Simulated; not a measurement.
The numbers below are computed, except where a source is named.
Species: the radon ion Rn19+. Configuration: [Kr] 4d10 4f14 5s2 5p5.

Level of theory: Dirac Kohn-Sham, PBE, spin-unpolarised, spherical densities, finite nucleus; open shells fill j = l - 1/2 first; Fermi nuclear charge, rms radius 5.6915 fm (a radial shooting solver on a logarithmic mesh with Libxc functionals).

Energy parts (hartree):
total: -23484.7693
kinetic: 27843.0676
electron-nucleus: -58791.7527
Hartree: 7872.1954
exchange-correlation: -408.2796

Orbitals (lengths in bohr, moments of r in powers of bohr; <r^-3> diverges for s and p1/2; r(90%) holds 90 % of the orbital's charge):
\begin{tabular}{lrrrrrr}
orbital & occ. & eigenvalue (hartree) & r(90%) & <r> & <r^4> & <r^-3> \\ \hline
1s1/2 & 2 & -3630.329 & 0.0277 & 0.01505 & 2.787e-07 & - \\
2s1/2 & 2 & -673.3698 & 0.0984 & 0.06252 & 0.00003906 & - \\
2p1/2 & 2 & -648.8532 & 0.0857 & 0.05102 & 0.00002273 & - \\
2p3/2 & 4 & -547.7520 & 0.0982 & 0.06044 & 0.00003888 & 27710 \\
3s1/2 & 2 & -176.6988 & 0.239 & 0.1625 & 0.001396 & - \\
3p1/2 & 2 & -165.5026 & 0.231 & 0.1531 & 0.001197 & - \\
3p3/2 & 4 & -142.6039 & 0.255 & 0.1702 & 0.001773 & 6686 \\
3d3/2 & 4 & -124.3221 & 0.229 & 0.1473 & 0.001143 & 1182 \\
3d5/2 & 6 & -119.5212 & 0.236 & 0.1525 & 0.001283 & 942.9 \\
4s1/2 & 2 & -53.55373 & 0.509 & 0.3554 & 0.02921 & - \\
4p1/2 & 2 & -48.59367 & 0.515 & 0.3549 & 0.03020 & - \\
4p3/2 & 4 & -42.79034 & 0.563 & 0.3894 & 0.04328 & 1709 \\
4d3/2 & 4 & -34.72754 & 0.577 & 0.3890 & 0.04700 & 279.3 \\
4d5/2 & 6 & -33.63729 & 0.592 & 0.3996 & 0.05201 & 217.7 \\
4f5/2 & 6 & -23.09350 & 0.615 & 0.3950 & 0.06001 & 51.46 \\
4f7/2 & 8 & -22.82399 & 0.623 & 0.4002 & 0.06293 & 48.61 \\
5s1/2 & 2 & -21.43412 & 1.02 & 0.7264 & 0.4731 & - \\
5p1/2 & 2 & -19.49698 & 1.06 & 0.7515 & 0.5506 & - \\
5p3/2 & 3 & -17.99548 & 1.14 & 0.8097 & 0.7358 & 452.6 \\
5d3/2 & 0 & -14.97148 & 1.24 & 0.8719 & 1.020 & 68.17 \\
5d5/2 & 0 & -14.70556 & 1.26 & 0.8884 & 1.097 & 53.80 \\
6s1/2 & 0 & -11.58861 & 1.76 & 1.277 & 4.333 & - \\
\end{tabular}

The highest occupied level is 5p3/2 at -489.68 eV. For comparison, the ionisation energy in NIST's Atomic Spectra Database is 520 eV (theoretical). In exact Kohn-Sham theory the highest level is minus the ionisation energy, but local and semilocal functionals leave it too shallow, through self-interaction and a potential that decays too fast; potentials with the right tail come closer. Summed over all electrons, <r^2> = 10.84 bohr^2, which gives a Langevin (diamagnetic) susceptibility term of -8.59 x 10^-6 cm^3/mol. The electron density at the nucleus is 3.761e+06 e/bohr^3. The density falls to 0.001 e/bohr^3 at r = 1.75 bohr.

Beside tabulated values, note that spin-unpolarised runs miss the spin-polarisation part of the exchange energy of open shells.

Time and hardware: the run behind this took 0.15 s (wall time) on one thread (processor not recorded).
